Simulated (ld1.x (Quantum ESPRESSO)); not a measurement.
Po: RRKJ pseudisation with LDA (PZ), fully relativistic reference atom.

Po (Z = 84), norm-conserving RRKJ (Kleinman–Bylander form), made with ld1.x (Quantum ESPRESSO) 7.5 (LDA (PZ), fully relativistic). Core [Xe] 4f14 5d10, reference 6s2 6p3 (charge +1). Waves: 6s (bound): rc 1.45 bohr; 6p (bound): rc 2.05 bohr; 6d channel at 0.4 Ry: rc 1.75 bohr. Local part: the d channel. Core correction: none.

Open shells are filled in proportion to 2j + 1 (rel_dist='average').

All-electron outer shells of the reference configuration (LDA (PZ), scalar-relativistic, ld1.x):

| shell | level (eV) | outermost node (bohr) | outermost maximum (bohr) |
| --- | --- | --- | --- |
| 6s | -25.31 | 0.96 | 1.77 |
| 6p | -13.22 | 1.10 | 2.24 |
| 6d | -3.55 | 1.48 | 3.93 |
| 5f | -0.95 | 0.56 | 11.96 |

Q: Does the generator finish with these settings?

A: No. ld1.x (Quantum ESPRESSO) 7.5 stopped with "compute_chi: n is too large": near the origin the numerical χ = (ε − T − V_loc)φ did not join its small-r series within 0.05 bohr.

The run behind this lasted 0.24 s of wall time on one thread (processor not recorded).
